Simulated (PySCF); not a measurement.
## How methods differ on the excitation energy of Rn

Rn [Rn] (1S) → Rn [Xe] 4f14 5d10 6s2 6p5 6d1 (high-spin determinant), as a difference of total energies. Computed with PySCF 2.14 in aug-cc-pV5Z-PP with ECP60MDF (8s8p6d4f3g2h, 139 functions), with scalar relativity through the core potential. Correlated levels: valence: 5s2 5p6 5d10 frozen. The calculations carry no spin-orbit coupling.

```tsv
method	excitation energy (eV)
UHF	9.269
LDA	9.660
PBE	9.370
PBE0	9.537
r2SCAN	9.609
MP2 (valence)	9.836
SCS-MP2 (valence)	9.894
```

Problem. How much does correlation contribute at MP2 (valence)?

Solution. 9.836 − (9.269) = 0.567 eV, measured against UHF.

The promoted electron is Rydberg-like, and one or two diffuse shells describe it only roughly, which tends to raise the upper state.

One determinant can mix LS terms or lose the atom's symmetry, so its energy needn't be that of a pure term.
